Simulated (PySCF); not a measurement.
**NQR parameters of `C[N](C)[W]([F])([F])([F])([F])[F]`, C₂H₆F₅NW**

Geometry:
```tsv
atom	x (Å)	y (Å)	z (Å)
W1	-0.003	0.004	-1.531
N2	-0.007	-0.005	0.400
C3	0.826	0.877	1.191
C4	-0.828	-0.898	1.188
H5	0.197	1.498	1.851
H6	1.421	1.539	0.551
H7	1.513	0.285	1.819
H8	-1.454	-1.529	0.546
H9	-0.191	-1.551	1.809
H10	-1.484	-0.314	1.857
F11	0.000	-0.019	-3.411
F12	1.856	0.061	-1.561
F13	-1.862	-0.034	-1.569
F14	0.019	1.863	-1.554
F15	-0.036	-1.855	-1.542
```

Method: field gradients with picture change at PBE0/pcSseg-1 (x2c-TZVPall-2c with s functions decontracted on W), spin–orbit X2C-1e with SNSO screening, no solvent, finite nuclei, structure from PBE0-D3(BJ)/def2-SVP; PySCF integrals, density fitting.

Quadrupole moments (barn): 14N 0.02044.

Q: Give Vzz, the asymmetry η and eQq/h.

A: 
| nucleus | atoms | Vzz (au) | η | eQq/h (MHz) |
| --- | --- | --- | --- | --- |
| 14N | N2 | 0.485 | 0.46 | 2.33 |

Q: What do the heavy atoms' gradients become without picture change?

A: 
| atoms | with picture change | without |
| --- | --- | --- |
| W1 | -2.491 | -2.496 |

Vzz in au. Without picture change the untransformed operator acts on decoupled orbitals, whose amplitude near the nucleus is too large.

The PySCF run behind this (15 atoms in its input) took 14 min (wall time) on one thread of Arm Neoverse V2, with a peak memory of 2.2 GiB. The host was shared with other jobs, which can slow a run.
